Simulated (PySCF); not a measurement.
Dipole moment (D) of eight silicon and germanium compounds: PBE beside HF, computed with PySCF for isolated molecules in the bases named; differences from unrounded values. The eight are the first of their class met in an unordered collection, after screening for sound electronic states; none was chosen by its value, except that the dipole had to exceed 0.05 D. Each molecule has one DFT geometry for both levels.

```
molecule                                                       basis    HF
---------------------------------------------------------  ---------  ----
CH3F3Si, SMILES F[SiH2]C(F)F                               def2-TZVP  3.29
Si(CCH)(Cl)2(OMe) (C3H4Cl2OSi), SMILES C#C[Si](Cl)(Cl)OC   def2-TZVP  2.98
Se(OH)(OSiH3) (H4O2SeSi), SMILES O[Se]O[SiH3]              def2-TZVP  2.47
CH8FN3Si, SMILES N[Si](CF)(N)N                             def2-TZVP  1.71
Si(Cl)2(Me)(SiH3) (CH6Cl2Si2), SMILES C[Si](Cl)([SiH3])Cl  def2-TZVP  2.26
C2H5NOSi, SMILES O[SiH2]CC#N                               def2-TZVP  4.78
Ge(F)2(Br)(OH) (BrF2GeHO), SMILES [OH][Ge]([F])([F])[Br]   def2-TZVP  1.19
C2H7NSi2, SMILES [SiH2]1C=N[C@@H]1[SiH3]                   def2-TZVP  2.10
```

**Question.** Estimate the PBE values and say how PBE differs from HF over the set. (Estimate from the structure and the level; the computed values follow.)

**Answer.** 
| molecule | PBE | difference |
|---|---|---|
| CH3F3Si, SMILES F[SiH2]C(F)F | 2.57 | -0.72 |
| Si(CCH)(Cl)2(OMe) (C3H4Cl2OSi), SMILES C#C[Si](Cl)(Cl)OC | 2.53 | -0.45 |
| Se(OH)(OSiH3) (H4O2SeSi), SMILES O[Se]O[SiH3] | 2.07 | -0.40 |
| CH8FN3Si, SMILES N[Si](CF)(N)N | 1.51 | -0.20 |
| Si(Cl)2(Me)(SiH3) (CH6Cl2Si2), SMILES C[Si](Cl)([SiH3])Cl | 1.99 | -0.27 |
| C2H5NOSi, SMILES O[SiH2]CC#N | 4.58 | -0.21 |
| Ge(F)2(Br)(OH) (BrF2GeHO), SMILES [OH][Ge]([F])([F])[Br] | 1.14 | -0.05 |
| C2H7NSi2, SMILES [SiH2]1C=N[C@@H]1[SiH3] | 1.60 | -0.49 |
PBE lies below HF in 8 and above it in 0 of the eight; the mean signed difference is -0.35 and the largest -0.72 D.
